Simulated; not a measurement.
Gas-phase reaction in SMILES: [CH2]C1=CC1 → C(=[CH])C=C
Structures are relaxed separately at B3LYP-D3(BJ)/def2-TZVP, one conformer each, not searched for the lowest. Markedly spin-contaminated UHF reference, which strains HF and MP2: [CH2]C1=CC1, [CH]=CC=C. High T1 diagnostic, so coupled cluster is less sure: [CH]=CC=C.

Property: isomerisation energy (enthalpy at 298 K, with B3LYP-D3(BJ) rigid-rotor harmonic-oscillator terms), in kJ/mol. Correlated levels leave the core frozen unless marked. UHF or UKS for open shells. No spin-orbit coupling. No relativistic terms. CBS(X,Y): correlation extrapolated as X^-3; Hartree-Fock from the larger set. The bracket is a focal-point correction in the basis named.

```json
[
 {"level": "r2SCAN/def2-TZVPD", "program": "unnamed code", "isomerisation energy (kJ/mol)": "-2.1"},
 {"level": "B3LYP/def2-TZVPD", "program": "unnamed code", "isomerisation energy (kJ/mol)": "-14.8"}
]
```

**Question.** Predict the RI-MP2/CBS(cc-pVTZ,cc-pVQZ)+[CCSD(T)-MP2]/cc-pVTZ result.

**Answer.** -15.8 kJ/mol
